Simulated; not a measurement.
Reactions of C$_{4}$H$_{3}$F$_{5}$ (`CC(F)=C(F)C(F)(F)F`).

Computed with an electronic-structure code on PBE0-D4/def2-TZVP structures; ΔE is electronic, products minus reactants. CCSD(T)/CBS adds triple-zeta CCSD(T) − MP2 to the extrapolated MP2 energy (def2 sets, frozen cores). This one scheme is used for every species, atoms too. Double bonds are as drawn, so ΔE can hold a change between cis and trans. Functionals use def2-TZVPP. B3LYP here is the variant with VWN-RPA as its local correlation; programs differ in this. No spin–orbit coupling; open shells (•) take unrestricted orbitals. Spin–orbit coupling would lower the free atoms: a little for C, F. Bonds to Ge, Se are less sure, by a few kJ/mol each and by 10 to 20 or more in all where they break to atoms, as the def2 sets lack core-valence functions. Scalar relativity is left out up to krypton. Each species was taken in one conformer, which may not be the lowest.

```tsv
reaction	B3LYP-D4 (kcal/mol)	PBE0-D4 (kcal/mol)	ωB97M-V (kcal/mol)
`C/C(F)=C(\F)C(F)(F)F` + `[OH][GeH2][F]` → `[F][GeH2][O]C(F)(F)F` + `C/C(F)=C\F`	-4.8	-4.5	-4.9
`C/C(F)=C(\F)C(F)(F)F` + H–F → `CC(F)=C(F)F` + trifluoromethane	6.1	6.6	7.2
`C/C(F)=C(\F)C(F)(F)F` + H–F → `FC(F)=C(F)C(F)(F)F` + CH₄	11.5	12.1	11.8
`C/C(F)=C(\F)C(F)(F)F` → 4 C• + 5 F• + 3 H•	1206.3	1225.3	1217.4
`C/C(F)=C(\F)C(F)(F)F` + `C/N=C/[SeH]` → `C/N=C\[Se]C` + `F/C=C(\F)C(F)(F)F`	2.9	3.1	3.7
`C/C(F)=C(\F)C(F)(F)F` → `FC/C(F)=C\C(F)(F)F`	-1.0	-0.2	-1.0
`C/C(F)=C(\F)C(F)(F)F` + H₂ → `C/C(F)=C\F` + trifluoromethane	-15.2	-14.8	-14.0
`C/C(F)=C(\F)C(F)(F)F` + `C=CCS` → `C=CCSC(F)(F)F` + `C/C(F)=C\F`	0.5	1.0	0.7
`C/C(F)=C(\F)C(F)(F)F` + `CO[Si](N)(F)F` → `CN[Si](F)(F)OC` + `F/C=C(\F)C(F)(F)F`	13.5	14.1	14.5
`C/C(F)=C(\F)C(F)(F)F` → `F/C(=C/C(F)F)C(F)F`	5.1	6.8	6.3
```

**Question.** Give the CCSD(T)/CBS values in the same order. (Best estimate.)

**Answer.** Computed: -4.0, 9.3, 15.5, 1208.4, 1.9, -1.7, -15.3, 0.8, 14.1, 4.8 kcal/mol.

Largest T1 diagnostic: 0.013, for `FC(F)=C(F)C(F)(F)F`.

Wall times of runs on species here (2 to 14 atoms): PBE0-D4/def2-TZVPP single point (19 runs), 0.05 to 9.6 s each on 2 to 8 threads, plus one NVIDIA H100 GPU for 6 of the runs; PBE0-D4/def2-TZVP vibrational analysis (14 runs), 0.15 s to 2.9 min each on 2 to 8 threads, plus one NVIDIA H100 GPU for 4 of the runs. They ran on various AMD EPYC and Arm Neoverse processors (where recorded). Some hosts and some GPUs were shared with other jobs. The program was a development build.
